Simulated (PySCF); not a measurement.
B(Cl)(Me)2(OH2) (C₂H₈BClO), SMILES CB(C)Cl.O (of its parts, which are bonded in the computed structure), neutral, multiplicity 1.

Geometry: PBE0-D3(BJ)/def2-SVP. The structure was generated by enumeration; whether it is a known compound was not checked.

Two levels are set side by side: PBE/def2-TZVP (PySCF) and ωB97X/def2-TZVP (PySCF). Same geometry, gas phase. Differences are taken from unrounded values.

```
quantity                      ωB97X
---------------------------  ------
orbital gap (eV)              12.06
highest occupied level (eV)  -10.15
lowest empty level (eV)        1.91
dipole moment (D)              3.63
mean polarisability (bohr³)    58.3
```

Problem. What does PBE give, and how far is it from ωB97X? (Estimate from the structure and the level; the computed values follow.)

Solution. 
```json
[
 {"quantity": "orbital gap (eV)", "PBE": "5.26", "PBE minus ωB97X": "-6.81"},
 {"quantity": "highest occupied level (eV)", "PBE": "-6.33", "PBE minus ωB97X": "3.82"},
 {"quantity": "lowest empty level (eV)", "PBE": "-1.08", "PBE minus ωB97X": "-2.98"},
 {"quantity": "dipole moment (D)", "PBE": "3.51", "PBE minus ωB97X": "-0.12"},
 {"quantity": "mean polarisability (bohr³)", "PBE": "61.8", "PBE minus ωB97X": "3.4"}
]
```

Without exact exchange PBE keeps part of each electron's self-repulsion, which lifts occupied levels and narrows the gap. PBE's more diffuse valence density responds more strongly to a field. Differences between two approximate levels are no errors against the true value.

Rough cost on one machine, each run with all the roots and properties that it gave: ωB97X against PBE within a factor of 2.
